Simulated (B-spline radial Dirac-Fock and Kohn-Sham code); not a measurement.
**Diagram lines of Th¹⁴⁺**

System: thorium as Th¹⁴⁺, configuration [Xe] 4f14 5d8.

Input of the calculation (task.json; shells as n, l, electrons):

```json
{"items": [{
  "Z": 90,
  "q": 14,
  "cfg": [[1, 0, 2], [2, 0, 2], [2, 1, 6], [3, 0, 2], [3, 1, 6], [3, 2, 10], [4, 0, 2], [4, 1, 6], [4, 2, 10], [4, 3, 14], [5, 0, 2], [5, 1, 6], [5, 2, 8]],
  "A": 232,
  "rrms": 5.7848,
  "do": ["binding"]
}]}
```

Command: `python xray_run.py task.json out`

Calculated with a radial finite-basis atomic code, using Dirac-Fock (average of configuration) total-energy differences with a finite nucleus, the Breit interaction including its frequency dependence, and self-energy and vacuum-polarisation corrections. A line energy is the difference of two single-hole energies; the list is a selection of electric-dipole transitions between resolved j subshells. Electron correlation is not included.

```tsv
line	energy (eV)	wavelength (Å)
Kβ2' (K-N3)	108678.8	0.11408
Kβ2'' (K-N2)	108474.4	0.11430
Kβ1 (K-M3)	105594.7	0.11742
Kβ3 (K-M2)	104810.2	0.11829
Kα1 (K-L3)	93344.9	0.13282
Kα2 (K-L2)	89951.9	0.13783
Lγ4 (L1-O3)	20310.8	0.61043
Lγ3 (L1-N3)	19511.4	0.63544
Lγ2 (L1-N2)	19307.0	0.64217
Lγ5 (L2-N1)	18363.9	0.67515
Lβ3 (L1-M3)	16427.3	0.75474
Lβ7 (L3-O1)	16020.3	0.77392
Lβ4 (L1-M2)	15642.9	0.79259
Lβ6 (L3-N1)	14970.9	0.82817
Lη (L2-M1)	14504.9	0.85477
Lℓ (L3-M1)	11111.9	1.1158
```
